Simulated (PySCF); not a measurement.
**Relatives of 1,1,1-trifluoroacetone: gas-phase deprotonation enthalpies (298 K, kJ/mol) at the best site tried**

Energies: ωB97X-D3(BJ)/ma-def2-TZVP (PySCF, density fitting, integration grid level 2) on PBE0-D3(BJ)/ma-def2-SVP structures. The prefix ma- adds one diffuse s and one diffuse p function on all atoms but H. ωB97X-D3(BJ) is ωB97X-V with D3(BJ) in place of VV10. Enthalpies at 298.15 K use unscaled PBE0-D3(BJ)/ma-def2-SVP harmonic frequencies.

Starting point: 1,1,1-trifluoroacetone, `CC(=O)C(F)(F)F` (C3H3F3O), 1474 (`[CH2-]C(=O)C(F)(F)F`).

| molecule | value | change | site or products |
| --- | --- | --- | --- |
| `O=S(=O)(O)C(F)(F)F` (CHF3O3S) | 1258 | -216 | `O=S(=O)([O-])C(F)(F)F` |
| 1,1,1-trifluoro-2-propanol, `C[C@H](O)C(F)(F)F` (C3H5F3O) | 1516 | 43 | `CC([O-])C(F)(F)F` |

Gas phase, one low conformer a species, no spin-orbit coupling; the best conformer of a species may have been missed, which can turn small differences round.

Q: How does the value change on going from the starting point to `CS(=O)(=O)C(F)(F)F` (C2H3F3O2S)?

A: It falls by 9 to 1464 (`[CH2-]S(=O)(=O)C(F)(F)F`).

Differences come from unrounded values, so a last digit can differ from that of the printed terms.

Cost: 4 timed runs behind this (inputs of 9 to 12 atoms) needed 9.5 to 15 min of wall time each, on one thread of various AMD EPYC, Arm Neoverse and Intel Xeon processors. The hosts were shared, so the times are rough.
